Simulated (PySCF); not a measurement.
Spectra and structures to be paired. Level of theory: TDDFT wB97X-D/def2-SVPD, vertical, gas phase, core orbitals frozen in the response (PySCF). Geometries: PBE0-D3(BJ)/def2-SVP; one conformer of each isolated species. Triplets are in the Tamm–Dancoff approximation.

A. `C(c1ccc(F)cc1)(OC)=O`
B. `F[C@@H]1C=C(C(F)(F)F)[C@H]2C[C@@H]12`
C. `F[C@@H]1C=CCC=C1C(F)(F)F`

Lowest singlet levels (six at most, fewer where fewer were computed) with oscillator strengths:

1. 195 nm (f 0.028); 181 nm (f 0.010); 170 nm (f 0.079); 165 nm (f 0.025); 163 nm (f 0.029); 160 nm (f 0.420); T1 4.41 eV
2. 199 nm (f 0.101); 176 nm (f 0.093); 164 nm (f 0.022); 160 nm (f 0.031); 152 nm (f 0.026); 148 nm (f 0.029); T1 4.10 eV
3. 236 nm (f 0.001); 232 nm (f 0.000); 220 nm (f 0.252); 188 nm (f 0.258); 180 nm (f 0.652); 171 nm (f 0.145); T1 3.91 eV

Question: Which spectrum belongs to which structure?

Answer: 1 = C, 2 = B, 3 = A.
- A: S1 at 5.24 eV, HOMO-1→LUMO (54%), HOMO→LUMO+1 (44%); Löwdin shares by element: HOMO carbon 52% or more, fluorine 10% (atoms not listed hold the other 38%); LUMO carbon 43% or more, oxygen 12% or more (atoms not listed hold the other 45%); HOMO -9.30 and LUMO 0.24 eV.
- B: S1 at 6.22 eV, HOMO→LUMO (88%), HOMO-1→LUMO (9%); Löwdin shares by element: HOMO carbon 76% or more (atoms not listed hold the other 24%); LUMO carbon 71% or more (atoms not listed hold the other 29%); HOMO -9.82 and LUMO 0.73 eV.
- C: S1 at 6.37 eV, HOMO→LUMO (93%); Löwdin shares by element: HOMO carbon 70% or more (atoms not listed hold the other 30%); LUMO carbon 74% or more (atoms not listed hold the other 26%); HOMO -9.79 and LUMO 0.98 eV.
B and C have S1 within 0.15 eV of each other; their strongest listed levels stand at 6.22 eV (f 0.101) and 7.75 eV (f 0.420).

Time and hardware: 3 timed runs behind this (TDDFT wB97X-D/def2-SVPD; inputs of 17 to 18 atoms) needed 40 to 63 s of wall time each, on 2 threads of Intel Xeon Platinum 8488C or Intel Xeon Platinum 8581C. The hosts were shared, so the times are rough.
